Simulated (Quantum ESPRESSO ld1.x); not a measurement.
Species: the fermium ion Fm3+. Configuration: [Xe] 4f14 5d10 5f11 6s1 6p6 7p1 (not the ground configuration).

Calculated with ld1.x of Quantum ESPRESSO 7.5: scalar-relativistic Kohn-Sham, RPBE, spin-unpolarised, spherical densities, point nucleus.

Energy parts (Ry):
total: -69460.293
kinetic: 85374.516
electron-nucleus: -178989.241
Hartree: 25255.297
exchange-correlation: -1100.865

Orbitals (lengths in bohr, moments of r in powers of bohr; r(90%) holds 90 % of the orbital's charge):
orbital  occ.  eigenvalue (Ry)  r(90%)
1s          2         -10513.1  0.0224
2s          2         -2033.67  0.0788
2p          6         -1630.38  0.0789
3s          2         -528.777   0.191
3p          6         -419.100   0.204
3d         10         -337.010   0.193
4s          2         -143.074   0.399
4p          6         -107.435   0.439
4d         10         -76.1534   0.464
4f         14         -44.5175   0.467
5s          2         -35.0228   0.797
5p          6         -23.6167   0.912
5d         10         -12.9002    1.07
5f         11         -3.11688    1.62
6s          1         -7.11258    1.73
6p          6         -4.35549    2.17
6d          0         -2.02896    3.21
7s          0         -2.01155    4.01
7p          1         -1.43386    5.06

The highest occupied level is 7p at -19.509 eV. The configuration is held as typed, so some empty levels lie below it. The density falls to 0.001 e/bohr^3 at r = 4.40 bohr. Summed over all electrons, <r^2> = 58.99 bohr^2, which gives a Langevin (diamagnetic) susceptibility term of -46.7 x 10^-6 cm^3/mol.

Run time: the run behind this needed 1.4 s of wall time on one thread (processor not recorded).
